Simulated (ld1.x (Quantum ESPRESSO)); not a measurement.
## Building the PAW potential for Cm (Z = 96) (PBEsol, non-relativistic).

| Quantity | Value |
| --- | --- |
| Element | curium (Cm) |
| Generator | ld1.x (Quantum ESPRESSO) 7.5 |
| Type | PAW |
| Functional | PBEsol |
| Relativity | non-relativistic |
| Frozen core | [Xe] 4f14 5d10 |
| Valence charge | 18 |
| Reference configuration | 5f7 6s2 6p6 6d1 7s2 7p0 |
| Partial waves | 6s (bound): rcut 2.55, rcutus 3.05 bohr; 7s (bound): rcut 2.55, rcutus 3.05 bohr; 6p (bound): rcut 2.30, rcutus 2.45 bohr; 7p (bound, empty): rcut 2.30, rcutus 2.45 bohr; 6d (bound): rcut 3.05, rcutus 3.90 bohr; 6d channel at 0.3 Ry: rcut 3.05, rcutus 3.90 bohr; 5f (bound): rcut 0.95, rcutus 1.30 bohr; 5f channel at -0.6 Ry: rcut 0.95, rcutus 1.30 bohr |
| Local potential | all-electron potential smoothed inside 3.40 bohr (lloc = -1) |
| Core correction | a·sin(br)/r model core, default radius (core density twice the valence density) |
| Augmentation charge | BESSEL, radius 0.65 bohr |

All-electron outer shells of the reference configuration (PBEsol, non-relativistic, ld1.x):

| shell | level (eV) | outermost node (bohr) | outermost maximum (bohr) |
| --- | --- | --- | --- |
| 5p | -223.34 | 0.40 | 0.69 |
| 5d | -126.53 | 0.40 | 0.73 |
| 6s | -39.59 | 0.83 | 1.43 |
| 6p | -24.31 | 0.86 | 1.57 |
| 5f | -14.86 | 0.39 | 0.87 |
| 6d | -3.69 | 0.98 | 2.11 |
| 7s | -3.58 | 1.89 | 3.90 |
| 7p | -1.42 | 2.17 | 4.88 |

Task: Does this generation succeed?

Result: No. ld1.x (Quantum ESPRESSO) 7.5 stopped with "new_paw_hamiltonian: negative rho": the spherical valence density built from the smooth waves and the augmentation charge turned negative at some radius.

Timing: the calculation behind this lasted 0.7 s of wall time on one thread (processor not recorded).
